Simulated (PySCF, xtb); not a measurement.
B(F)(Cl)2(OH2) (BCl₂FH₂O), SMILES FB(Cl)Cl.O (of its parts, which are bonded in the computed structure), neutral, multiplicity 1.

GFN2-xTB (xtb 6.7.1) at its own geometry gives an orbital gap of 7.21 eV and a dipole moment of 5.17 D.

The structure is a stationary point at PBE0-D3(BJ)/def2-SVP.

Task: What does CAM-B3LYP/def2-TZVP (PySCF) give? (Estimate from the structure and the level; the computed values follow.)

Result: gap 10.16 eV (levels -9.85 and 0.32 eV), dipole 4.88 D.
